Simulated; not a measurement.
Gas-phase electronic energies from the program, PBE0-D4/def2-TZVP geometries. CCSD(T)/CBS is the MP2 limit (def2-TZVPP, def2-QZVPP) plus CCSD(T) − MP2 in def2-TZVPP, frozen cores. DFT in def2-TZVPP. HSE06 is defined as in plane-wave codes. For Br, Ga outer-core shells are correlated without core-valence functions, which leaves a few kJ/mol of doubt a bond. Scalar relativity is left out up to krypton.

`[GaH2][Br]` + `[F][Zn][Br]` → `[F][Zn][GaH2]` + Br₂  (formal exchange of groups at a Ga–Br bond)

Q: Is it downhill or uphill in electronic energy at CCSD(T)/CBS, and by how much? (Estimate.)

A: Computed: Uphill: ΔE = +315.1 kJ/mol.

Q: What do these levels give: PBE-D4, r2SCAN-D4, BHLYP-D4, PBE-QIDH, revPBE, r2SCANh, r2SCAN0, HSE06, BHLYP, RPA@PBE/def2-TZVPP, HF/def2-QZVPP, MP2/def2-QZVPP? (An estimate is asked.)

A: The calculation gave: PBE-D4 275.5, r2SCAN-D4 307.6, BHLYP-D4 316.2, PBE-QIDH 326.7, revPBE 274.1, r2SCANh 312.9, r2SCAN0 320.4, HSE06 300.3, BHLYP 316.1, RPA@PBE/def2-TZVPP 297.2, HF/def2-QZVPP 354.6, MP2/def2-QZVPP 328.9 kJ/mol.

Largest T1 diagnostic among the species: 0.016.

From r2SCAN to r2SCAN0 (25 % exact exchange), in def2-TZVPP and without D4, ΔE moves by +12.8 kJ/mol. In def2-TZVPP, CCSD(T) changes the Hartree–Fock value by −39.1 kJ/mol (the triples alone add −4.7 kJ/mol) and MP2 by −25.5 kJ/mol. Leaving LDA and LC-ωPBE aside and taking each functional with its dispersion term where it has one, the values, not all of them listed here, spread over 59.1 kJ/mol, from BLYP-D4 to PBE-QIDH. LDA lies +7.4 kJ/mol from PBE without D4.

Wall times of runs on species here (2 to 5 atoms): BLYP-D4/def2-TZVPP single point (4 runs), 0.5 to 1.8 s each on 2 to 4 threads; PBE0-D4/def2-TZVPP single point (4 runs), 0.8 to 2.7 s each on 2 to 4 threads; MP2/def2-QZVPP single point, 7 s on 2 threads; PBE0-D4/def2-TZVP vibrational analysis (4 runs), 4.8 to 67 s each on 2 to 4 threads. They ran on Arm Neoverse V1 or Arm Neoverse V2 (where recorded). Some hosts were shared, so the times are rough. The program was a development build.
